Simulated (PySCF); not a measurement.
Ra+ (radium, charge +1) across methods

[Rn] 7p1, 2P determinant (an excited configuration). All numbers are calculated (PySCF 2.14, the spin-free X2C one-electron Hamiltonian (Gaussian nucleus), in aug-cc-pVTZ-X2C (10s9p7d4f, 100 functions)).

| method | E (hartree) | mean ε 6p α (eV) | mean ε 6p β (eV) | mean ε 7p α (eV) | Σ⟨r²⟩ (bohr²) | ⟨S²⟩ |
| --- | --- | --- | --- | --- | --- | --- |
| PBE | -24978.52 | -23.499 | -23.443 | -5.729 | 92.18 | 0.750 |
| UHF | -24971.46469 | -28.615 | -28.525 | -6.718 | 96.87 | 0.750 |
| LDA | -24963.88 | -23.695 | -23.640 | -5.692 | 91.68 | 0.750 |
| PBE0 | -24978.10 | -25.059 | -24.996 | -6.074 | 92.81 | 0.750 |
| r2SCAN | -24978.20 | -23.963 | -23.956 | -5.690 | 92.85 | 0.750 |

Spin-orbit coupling, absent here, splits the open shell strongly.
